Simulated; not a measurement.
Abstraction of Cl: C2H2ClF + C2H3Sn → C2H2F + C2H3ClSn

Gas-phase species: C2H2ClF (fluorochloroethylene) `C=C(F)Cl`, singlet; C2H3Sn `C#[C][SnH2]`, doublet; C2H2F `C=[C]F`, doublet; C2H3ClSn `C#[C][SnH2][Cl]`, singlet. A radical takes Cl: the energy is the difference in strength between the C–Cl bond broken and the Sn–Cl bond made.

Shapes, held fixed at every level: PBE0-D4/def2-TZVP. Programs: an electronic-structure code. Electronic energies: no zero-point or thermal term.

```csv
level,kind,ΔE (kJ/mol),core time (sum over the molecules)
HF/def2-TZVPP,Hartree–Fock,-37.3,–
PBE-D4/def2-TZVPP,GGA,+27.1,27 s
r2SCAN-D4/def2-TZVPP,meta-GGA,+11.7,42 s
B3LYP-D4/def2-TZVPP,global hybrid,+14.8,44 s
BHLYP-D4/def2-TZVPP,global hybrid,+1.9,32 s
r2SCAN0-D4/def2-TZVPP,global hybrid,+7.5,45 s
wB97M-V/def2-TZVPP,range-separated hybrid,+20.9,98 s
B2PLYP/def2-TZVPP,double hybrid,+13.6,53 s
```

B2PLYP/def2-TZVPP gives ΔE = +13.6 kJ/mol; the levels span -37.3 to +27.1. They disagree on the sign: 7 of 8 are positive. The median of the levels is +12.7. No measured value is set beside it here. Spin contamination: C2H3Sn (⟨S²⟩ up to 0.79), C2H2F (⟨S²⟩ up to 0.93). Open shells run unrestricted. For atoms past krypton def2 sets carry core potentials with scalar relativity. Outer-core shells of Sn are correlated, in sets that cover them unevenly. Core time is wall time times threads, on shared x86 and Arm servers, and rough.

Run times: 35 timed runs behind this (inputs of 5 to 7 atoms) needed 1.5 s to 2.2 min of wall time each (median 6 s), on 2 threads (processor not recorded), plus one NVIDIA H100 GPU for one of the runs. Some GPUs were shared with other jobs. The program was a development build.
